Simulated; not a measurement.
Reactions of CH$_{7}$BGaN, SMILES `BN[CH2][GaH2]`.

Isolated molecules relaxed with PBE0-D4/def2-TZVP; ΔE leaves out vibrations. CCSD(T)/CBS adds triple-zeta CCSD(T) − MP2 to the extrapolated MP2 energy (def2 sets, frozen cores). This one scheme is used for every species, atoms too. For atomizations the MP2-based limit and the directly extrapolated one differ by several kJ/mol either way, and by 10 to 25 for some Ge, Se and Sn compounds, so smaller differences from it don't rank the levels. DFT in def2-TZVPP. Open shells (•) are unrestricted, without spin–orbit coupling. Spin–orbit coupling would lower the free atoms: a little for B, C; clearly for Ga. def2 core potentials past Kr. Bonds to Br, Ga, Ge, In, Te are less sure, by a few kJ/mol each and by 10 to 20 or more in all where they break to atoms, as the def2 sets lack core-valence functions. Scalar relativity is left out up to krypton. Each species was taken in one conformer, which may not be the lowest. Close contacts that the SMILES don't draw, and that count in the energies: H···Ga 1.98 Å in `[SiH3]B[S][GaH2]`; Br···B 2.32 Å in `BCBr`.

| reaction | CCSD(T)/CBS(def2) (eV) |
| --- | --- |
| `BN[CH2][GaH2]` + `[GeH3][TeH]` → `[GaH2][Te][GeH3]` + `BNC` | -1.60 |
| `BN[CH2][GaH2]` + `C=C[CH2][GeH3]` → `B[CH2][GeH3]` + `C=CN[CH2][GaH2]` | ? |
| `BN[CH2][GaH2]` + `[NH2][GeH3]` → `B[NH][GeH3]` + `N[CH2][GaH2]` | 0.08 |
| `BN[CH2][GaH2]` → `B[NH][GaH2]` + `[CH2]` (triplet) | 3.49 |
| `BN[CH2][GaH2]` → B• + C• + Ga• + 7 H• + N• | 37.66 |
| `BN[CH2][GaH2]` + H₂S → `BNCS` + `[GaH3]` | 0.31 |
| `BN[CH2][GaH2]` + `[F][InH2]` → `[BH2][InH][F]` + `N[CH2][GaH2]` | ? |
| `BN[CH2][GaH2]` + `[SiH3]BS` → `[SiH3]B[S][GaH2]` + `BNC` | -1.25 |
| `BN[CH2][GaH2]` + `C=CCBr` → `BCBr` + `C=CN[CH2][GaH2]` | ? |
| `BN[CH2][GaH2]` + `[SiH3][SiH3]` → `[SiH3][SiH2][CH2][GaH2]` + `BN` | -1.01 |

Problem. Fill in the missing values. (Best estimate.)

Solution. The program gave: `BN[CH2][GaH2]` + `C=C[CH2][GeH3]` → `B[CH2][GeH3]` + `C=CN[CH2][GaH2]`: +0.90 eV; `BN[CH2][GaH2]` + `[F][InH2]` → `[BH2][InH][F]` + `N[CH2][GaH2]`: +1.68 eV; `BN[CH2][GaH2]` + `C=CCBr` → `BCBr` + `C=CN[CH2][GaH2]`: +1.00 eV.

Largest T1 diagnostic: 0.016, for `[F][InH2]`.

Wall times of runs on species here (3 to 13 atoms): PBE0-D4/def2-TZVPP single point (24 runs), 0.25 to 4.9 s each on 2 to 4 threads, plus one NVIDIA H100 GPU for one of the runs; PBE0-D4/def2-TZVP relaxation (24 runs), 0.6 to 64 s each on 2 to 4 threads, plus one NVIDIA H100 GPU for one of the runs; CCSD(T)/def2-TZVPP single point (24 runs), 0.3 s to 5.2 min each on 2 to 4 threads, plus one NVIDIA H100 GPU for one of the runs; PBE0-D4/def2-TZVP vibrational analysis (22 runs), 1.9 s to 2.9 min each on 2 to 4 threads. They ran on various AMD EPYC, Arm Neoverse and Intel Xeon processors (where recorded). Some hosts and some GPUs were shared with other jobs. The program was a development build.
